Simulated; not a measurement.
The fermium ion Fm3+, 97 electrons, occupied as [Rn] 5f10 6d1 (not the ground configuration). Calculated with a radial shooting solver on a logarithmic mesh with Libxc functionals: scalar-relativistic Kohn-Sham, LDA (Slater exchange, Perdew-Zunger correlation), spin-polarised, spherical densities, finite nucleus; open shells are filled with parallel spins first (spin-orbit coupling, left out, can overturn this in heavy ions); Fermi nuclear charge, rms radius 5.89 fm (estimated from 0.836 A^(1/3) + 0.57 fm).

Local quantities along the radius. ELF = 1/(1 + alpha^2) is the electron localisation function; alpha = (tau - tau_W)/tau_unif compares the Pauli kinetic energy density with that of the uniform gas (summed over spins). tau is taken from the large components.

r (bohr)	ELF	alpha
0.00079	1.000	0.01740
0.001071	1.000	0.02061
0.001451	0.999	0.02539
0.001966	0.999	0.03290
0.002665	0.998	0.04550
0.003612	0.995	0.06838
0.004895	0.987	0.1141
0.006688	0.954	0.2190
0.009063	0.824	0.4627
0.01228	0.517	0.9662
0.01665	0.336	1.405
0.02256	0.470	1.062
0.03058	0.708	0.6419
0.04144	0.716	0.6303
0.05616	0.438	1.133
0.07612	0.405	1.212
0.1032	0.681	0.6839
0.1398	0.552	0.9012
0.1895	0.341	1.392
0.2568	0.684	0.6800
0.348	0.573	0.8631
0.4717	0.313	1.482
0.6392	0.635	0.7576
0.8733	0.496	1.008
1.184	0.469	1.064
1.604	0.547	0.9097
2.174	0.324	1.444
2.946	0.064	3.835
3.993	0.008	11.39
5.411	0.000	52.60

On this mesh the ELF has minima near r = 0.017, 0.065, 0.19, 0.47, 1.0 bohr, which separate the shells, and maxima near 0.036 (0.75), 0.12 (0.69), 0.30 (0.70), 0.64 (0.64), 1.6 (0.55).

Timing: the run behind this took 0.35 s of wall time on one thread (processor not recorded).
